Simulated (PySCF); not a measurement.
Task: What does the PBE0-D3(BJ)/def2-SVP structure of `C#CC[SiH2]N=C` look like in three dimensions?

Result: 
```
atom  x, y, z in Å
C1     2.3147    0.2293   -1.2503
C2     1.8047    0.0353   -0.1679
C3     1.1316   -0.2056    1.0926
Si4   -0.6936   -0.6299    0.8157
N5    -1.4534    0.8092    0.1646
C6    -1.9195    0.9185   -1.0027
H7     2.7833    0.4043   -2.2006
H8     1.6132   -1.0293    1.6467
H9     1.1743    0.6890    1.7373
H10   -1.3331   -0.9345    2.1279
H11   -0.7971   -1.8151   -0.0984
H12   -2.3547    1.8760   -1.3468
H13   -1.9387    0.0984   -1.7532
```

Any rigid rotation of these coordinates is as good. Atoms count from 1 in this order. Si4 (SiH2 silicon) is distorted tetrahedral (angles from 106.7° to 113.1°). The 2 C–C bonds span 1.212 Å (C1≡C2, drawn triple) to 1.449 Å (C2–C3, drawn single), a spread of 0.237 Å.

Bonds between heavy atoms (Å): C1≡C2 1.212, C2–C3 1.449, C3–Si4 1.894, Si4–N5 1.753, N5=C6 1.262.

Method used: PBE0-D3(BJ)/def2-SVP geometry optimisation, gas phase in PySCF 2.14.0.

Point group: C1 (no symmetry element, even within 0.4 Å). Stationary, but not proved a minimum. The numbers are those of one conformer (C2–C3–Si4–N5 -66°, C3–Si4–N5–C6 113°).

The PBE0-D3(BJ)/def2-SVP geometry optimisation behind this (13 atoms in its input) needed 44 s of wall time on one thread of Arm Neoverse V1, with a peak memory of 0.51 GiB. The host was shared with other jobs.
